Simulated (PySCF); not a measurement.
Order these species by their calculated properties.

Each SMILES stands for a single optimised conformer of the isolated species, non-relativistic unless stated. Electronic properties by PySCF.

The conformers computed, where there is a choice (atom-mapped SMILES and torsion angles):
- `[O:1]=[C:2]([OH:3])[CH2:4][SiH2:5][F:6]`: O1–C2–C4–Si5 90°, C2–C4–Si5–F6 179°, H–O3–C2–O1 1°
- `[CH3:1][NH:2][c:3]1[cH:4][cH:5][s:6][c:7]1[SiH3:8]`: C1–N2–C3–C4 28°
- `[CH2:1]=[CH:2][C@@H:3]1[C@H:4]([SiH3:5])[P@H:6]1=[O:7]`: C1–C2–C3–C4 -144°
- `[OH:1][SiH2:2][O:3]/[CH:4]=[CH:5]/[F:6]`: O1–Si2–O3–C4 60°, Si2–O3–C4–C5 -179°, H–O1–Si2–O3 57°
- `[CH3:1][S:2][C@@H:3]1[CH2:4][CH2:5][Si@H:6]1[C:7]#[N:8]`: C1–S2–C3–C4 -75°
- `[CH3:1][S+:2]([CH3:3])[CH2:4][F:5]`: C1–S2–C4–F5 -51°
- `[CH3:1]/[CH:2]=[CH:3]/[CH:4]=[CH:5]\[C:6]([CH3:7])=[S:8]`: C2–C3–C4–C5 -178°, C4–C5–C6–C7 -179°
- `[CH:1]#[C:2][CH2:3][N@H+:4]([CH3:5])[CH2:6][O:7][CH3:8]`: C2–C3–N4–C5 -64°, C3–N4–C6–O7 -174°, N4–C6–O7–C8 89°
- `[CH3:1][C:2](=[S:3])[C@H:4]1[CH:5]=[C:6]([CH3:7])[CH2:8]1`: C1–C2–C4–C5 -27°
- `[CH2:1]=[CH:2][c:3]1[cH:4][p:5][c:6]([Cl:7])[o:8]1`: C1–C2–C3–C4 180°

Task: Rank by smallest rotational constant, highest first (GFN2-xTB).
A. `O=C(O)C[SiH2]F`
B. `N(c1ccsc1[SiH3])C`
C. `C=C[C@@H]1[C@H]([SiH3])[P@H]1=O`
D. `O[SiH2]O/C=C/F`

Result: A (1.324 GHz), D (1.023 GHz), C (0.921 GHz), B (0.775 GHz).

Task: Give the two extremes of that set in cm⁻¹.

Result: `CNc1ccsc1[SiH3]`: 0.0259 cm⁻¹; `O=C(O)C[SiH2]F`: 0.0442 cm⁻¹.

Task: Rank by electronic spatial extent ⟨r²⟩ about the centre of nuclear charge, highest first (PBE0/def2-SVPD at GFN2-xTB geometries).
A. `O[SiH2]O/C=C/F`
B. `C/C=C/C=C\C(C)=S`
C. `C[S+](C)CF`
D. `CS[C@@H]1CC[Si@H]1C#N`
E. `CC(=S)[C@H]1C=C(C)C1`
F. `C#CC[N@H+](C)COC`

Result: B (1684 bohr²), D (1674 bohr²), E (1411 bohr²), F (1304 bohr²), A (1035 bohr²), C (527 bohr²).

Task: Rank by lowest triplet excitation (Tamm–Dancoff), highest first (TDA PBE0/def2-SVPD at GFN2-xTB geometries).
A. `C[S+](C)CF`
B. `C#CC[N@H+](C)COC`
C. `CS[C@@H]1CC[Si@H]1C#N`
D. `CC(=S)[C@H]1C=C(C)C1`
E. `O[SiH2]O/C=C/F`
F. `C/C=C/C=C\C(C)=S`
G. `C=Cc1cpc(Cl)o1`

Result: A (6.72 eV), B (5.31 eV), C (4.45 eV), E (4.11 eV), G (2.63 eV), D (2.07 eV), F (1.51 eV).

Task: Rank by HOMO energy, highest first (PBE0/def2-SVPD at GFN2-xTB geometries).
A. `C[S+](C)CF`
B. `F/C=C/O[SiH2]O`
C. `C/C=C/C=C\C(C)=S`
D. `CS[C@@H]1CC[Si@H]1C#N`
E. `C#CC[N@H+](C)COC`
F. `CC(=S)[C@H]1C=C(C)C1`
G. `C=Cc1cpc(Cl)o1`

Result: C (-5.96 eV), F (-6.13 eV), G (-6.45 eV), D (-6.57 eV), B (-6.88 eV), E (-12.36 eV), A (-14.75 eV).

Task: Give the two extremes of that set in hartree.

Result: `C[S+](C)CF`: -0.542 Eh; `C/C=C/C=C\C(C)=S`: -0.219 Eh.

Task: Rank by lowest singlet excitation, lowest first (TDDFT PBE0/def2-SVPD at GFN2-xTB geometries).
A. `CS[C@@H]1CC[Si@H]1C#N`
B. `C(#C)C[N@H+](C)COC`
C. `C=Cc1cpc(Cl)o1`
D. `C/C=C/C=C\C(C)=S`
E. `C[S+](C)CF`
F. `CC(=S)[C@H]1C=C(C)C1`
G. `O[SiH2]O/C=C/F`

Result: D (1.87 eV), F (2.55 eV), C (4.35 eV), A (4.52 eV), G (5.91 eV), B (6.31 eV), E (8.16 eV).

Task: Rank by dipole moment, highest first (PBE0/def2-SVPD at GFN2-xTB geometries).
A. `C=CC1=CP=C(Cl)O1`
B. `C/C=C/C=C\C(C)=S`
C. `O[SiH2]O/C=C/F`
D. `CC(=S)[C@H]1C=C(C)C1`

Result: D (3.94 D), B (3.29 D), A (2.08 D), C (1.89 D).

Task: Give the two extremes of that set in atomic units.

Result: `O[SiH2]O/C=C/F`: 0.74 au; `CC(=S)[C@H]1C=C(C)C1`: 1.55 au.

Timing: 10 timed runs behind this (inputs of 11 to 20 atoms) needed 23 to 90 s of wall time each (median 41 s), on one thread of various AMD EPYC, Arm Neoverse and Intel Xeon processors (where recorded). Some hosts were shared with other jobs.
